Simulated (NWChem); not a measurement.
```csv
,SMILES,formula,geometry optimised at
A,[SiH3]C(OC)=O,C2H6O2Si,B3LYP/6-31G* (spherical d)
B,C(=O)C[SiH2]O,C2H6O2Si,B3LYP/6-31G* (spherical d)
C,CC(=O)[SiH2]O,C2H6O2Si,B3LYP/6-31G* (spherical d)
D,C#C[Si@H](C)F,C3H5FSi,B3LYP/6-31G* (spherical d)
```

Rank by solvation free energy in water, lowest first, as NWChem gives it at B3LYP/6-31G* with SMD on gas-phase geometries. Flexible species stand in one conformer each, which need not be the lowest.

B (-7.5 kcal/mol), C (-4.2 kcal/mol), A (-0.5 kcal/mol), D (1.0 kcal/mol)
